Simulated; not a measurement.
The numbers below are computed, except where a source is named.
Species: the californium ion Cf64+. Configuration: [Ar] 3d10 4s2 4p4. Code: a radial shooting solver on a logarithmic mesh with Libxc functionals. Model: scalar-relativistic Kohn-Sham, LDA (Slater exchange, VWN5 correlation), spin-polarised, spherical densities, finite nucleus; open shells are filled with parallel spins first (spin-orbit coupling, left out, can overturn this in heavy ions); Fermi nuclear charge, rms radius 5.84 fm (estimated from 0.836 A^(1/3) + 0.57 fm).

Radial electron density D(r) = 4 pi r^2 rho(r):

```
   r/bohr * D(r) (the largest magnitude, 192, reaches the edge; | marks zero)
 0.001676 |               *
 0.002114 |                   *
 0.002688 |                        *
 0.003389 |                             *
 0.004309 |                                  *
 0.005434 |                                      *
 0.006908 |                                        *
 0.008711 |                                        *
  0.01107 |                                      *
  0.01397 |                                   *
  0.01775 |                                    *
  0.02239 |                                        *
  0.02846 |                                                *
   0.0359 |                                                      *
  0.04563 |                                                   *
  0.05755 |                                           *
  0.07316 |                                        *
    0.093 |                                              *
   0.1173 |                                                *
   0.1491 |                                  *
    0.188 |                  *
    0.239 |            *
   0.3015 |        *
   0.3832 |  *
   0.4833 |*
   0.6144 *
   0.7748 *
```

D(r) has 3 maxima, at r = 0.00748, 0.0380, 0.109 bohr, and minima at 0.0156, 0.0703 bohr, inside which lie 1.82, 10.76 electrons.

Time and hardware: the calculation behind this took 0.22 s of wall time on one thread (processor not recorded).
